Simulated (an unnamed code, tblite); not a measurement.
Cost and result up the ladder for AlCl2(NCO) (AlCNCl2O) (6 atoms). Charge 0, multiplicity 1. Geometry: PBE-D4/def2-SVP.

```xyz
6

Al   -1.1104   -0.2213    0.0964
Cl   -2.5023    1.3224   -0.1298
Cl   -1.7537   -2.1694    0.4998
N     0.6138    0.1213   -0.0535
C     1.8000    0.3584   -0.1564
O     2.9526    0.5885   -0.2564
```

The unnamed code on 4 threads of Intel Xeon on a shared host; xTB runs through tblite. Times are rough, summed over both states, and most runs start from the orbitals of an earlier one. No level here is sound enough to serve as a yardstick. The other state is a triplet.

The xTB rows come from tblite.

xTB has no spin-polarisation term.

```json
{"level": "GFN1-xTB", "functions": "39"}
{"level": "GFN2-xTB", "functions": "39"}
{"level": "PBE-D4/def2-TZVP", "functions": "204", "wall time": "17 s"}
{"level": "r2SCAN-D4/def2-TZVP", "functions": "204", "wall time": "38 s"}
```

Task: Estimate what each level gives for the vertical triplet (eV).

Result: 
| level | vertical triplet (eV) |
| --- | --- |
| GFN1-xTB | 5.10 |
| GFN2-xTB | 4.64 |
| PBE-D4/def2-TZVP | 5.42 |
| r2SCAN-D4/def2-TZVP | 5.67 |
